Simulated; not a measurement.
Gas-phase electronic energies from the program, PBE0-D4/def2-TZVP geometries. CCSD(T)/CBS is the MP2 limit (def2-TZVPP, def2-QZVPP) plus CCSD(T) − MP2 in def2-TZVPP, frozen cores. DFT in def2-TZVPP. B3LYP here is the variant with VWN-RPA as its local correlation; programs differ in this. One conformer a species, not always the lowest.

Reaction (ligand exchange at the Si–C bond): `BOC(=C)[SiH3]` + `NC(N)(F)F` → `NC(F)(F)N[SiH3]` + `BOC=C`

```tsv
level	ΔE (kJ/mol)
B3LYP-D4	-54.4
ωB97X-V	-54.2
B2PLYP	-56.0
r2SCAN	-51.7
SCS-MP2/def2-TZVPP	-57.1
MP2/def2-QZVPP	-55.6
MP2/CBS(def2)	-55.3
CCSD/CBS(def2)	-55.9
```

Problem. What does CCSD(T)/CBS give? (Estimate.)

Solution. The calculation gave: -53.1 kJ/mol. The listed levels differ from it by -1.3, -1.1, -2.9, 1.4, -4.0, -2.5, -2.2, -2.8 kJ/mol.

Largest T1 diagnostic among the species: 0.014.

From PBE to PBE0 (25 % exact exchange), in def2-TZVPP and without D4, ΔE moves by −3.8 kJ/mol. In def2-TZVPP, CCSD(T) changes the Hartree–Fock value by +13.9 kJ/mol (the triples alone add +2.7 kJ/mol) and MP2 changes it by +11.7 kJ/mol.

CCSD(T)/CBS has its own doubt, a few kJ/mol and more with outer-core shells, so smaller differences from it don't rank the levels.

Wall times of runs on species here (9 to 12 atoms): PBE0-D4/def2-TZVPP single point (4 runs), 0.9 to 9.6 s each; CCSD(T)/def2-TZVPP single point (4 runs), 11 s to 7.5 min each. They ran on 2 to 4 threads of various AMD EPYC and Intel Xeon processors (where recorded). Some hosts were shared, and the program was a development build.
